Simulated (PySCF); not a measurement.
Consider `Fc1ccc2ccccc2c1` (C10H7F). Non-hydrogen atoms are numbered in `[F:1][c:2]1[cH:3][cH:4][c:5]2[cH:6][cH:7][cH:8][cH:9][c:10]2[cH:11]1`. These are map numbers, not IUPAC locants.

Energies: ωB97X-D3(BJ)/ma-def2-SVP (PySCF, density fitting, integration grid level 2) on PBE0-D3(BJ)/def2-SVP structures. Thermal corrections: GFN2-xTB frequencies, unscaled, ideal gas at 298.15 K and 1 bar, quasi-RRHO entropy. These were taken at the GFN2-xTB minima.

Question: What are the vertical and the adiabatic ionisation energy for forming the radical cation?

Answer: 8.40 eV vertical and 8.21 eV adiabatic, the latter with zero-point energy.

Question: Where does the unpaired spin of the relaxed radical cation sit?

Answer: C9 (aromatic carbon) 0.31, C11 (aromatic carbon) 0.25, C4 (aromatic carbon) 0.23, C6 (aromatic carbon) 0.18 (intrinsic atomic orbital populations).

Question: How far is −ε(HOMO) from the vertical value by ΔSCF?

Answer: −ε(HOMO) = 8.60 eV, which is 0.20 eV above the ΔSCF value.

Known limits: ma-def2-SVP is a small basis, whose errors can reach tens of kJ/mol.

Run time: the PySCF run behind this (18 atoms in its input) took 7.1 min on one thread of Arm Neoverse V1, with a peak memory of 1.4 GiB. The host was shared with other jobs, which can slow a run.
